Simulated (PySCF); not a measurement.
A survey of ²⁹Si NMR shifts

Theoretical values (PySCF 2.14.0 with density-fitted response routines): GFN2-xTB geometry, GIAO PBE0/pcSseg-1 shieldings. Isolated molecule, non-relativistic Hamiltonian, single conformer, averaged over atoms made equivalent by symmetry, fast rotation or ring inversion.

Shieldings were converted by a linear fit to measured shifts: ²⁹Si (scatter 8.9 ppm rms, 25.8 ppm with the 6 outliers that the fit left out vs TMS, solution or neat liquid). A few per cent of atoms miss by over 2 rms, more outside the fitted compound classes.

Problem. Give the ²⁹Si shifts of `CCC[C@@H]1C[SiH2]O[Si@@H]1Cl`, `CCO/C(=C\[SiH3])[SiH2]CCl`, `CC[Si@@H](O)SC`.

Solution. 
```
                                                          compound                                               environment  δ (ppm)
[CH3:1][CH2:2][CH2:3][C@@H:4]1[CH2:5][SiH2:6][O:7][Si@@H:8]1[Cl:9]  Si8: silicon bonded to C, Cl, O, H, in a 5-membered ring      0.6
[CH3:1][CH2:2][CH2:3][C@@H:4]1[CH2:5][SiH2:6][O:7][Si@@H:8]1[Cl:9]    Si6: silicon bonded to C, O, 2 H, in a 5-membered ring    -11.2
  [CH3:1][CH2:2][O:3]/[C:4](=[CH:5]\[SiH3:6])[SiH2:7][CH2:8][Cl:9]                           Si7: silicon bonded to 2 C, 2 H    -55.6
  [CH3:1][CH2:2][O:3]/[C:4](=[CH:5]\[SiH3:6])[SiH2:7][CH2:8][Cl:9]                             Si6: silicon bonded to C, 3 H    -81.5
                                                    CC[Si@@H](O)SC                              silicon bonded to C, O, S, H      0.1
```

Problem. Order these by ²⁹Si shift, lowest first.
A. C=N[Si@@H]1NC[C@@H](CF)N1
B. CC[Si]1(F)CSC1
C. C/C=C(/[SiH2]F)SC
D. C=C[P@@](C)(=O)N([SiH3])[SiH3]
E. C[SiH](C)n1nccn1

Solution. D (-51.4 ppm, silicon bonded to N, 3 H), A (-29.8 ppm, silicon bonded to 3 N, H, in a 5-membered ring), C (-16.6 ppm, silicon bonded to C, F, 2 H), E (-5.8 ppm, silicon bonded to 2 C, N, H), B (22.1 ppm, silicon bonded to 3 C, F, in a 4-membered ring).

Time and hardware: 8 timed runs behind this (PBE0/pcSseg-1 NMR shielding; inputs of 16 to 22 atoms) took 34 s to 1.9 min of wall time each (median 73 s), on one thread of various Arm Neoverse and Intel Xeon processors (where recorded). Some hosts were shared with other jobs.
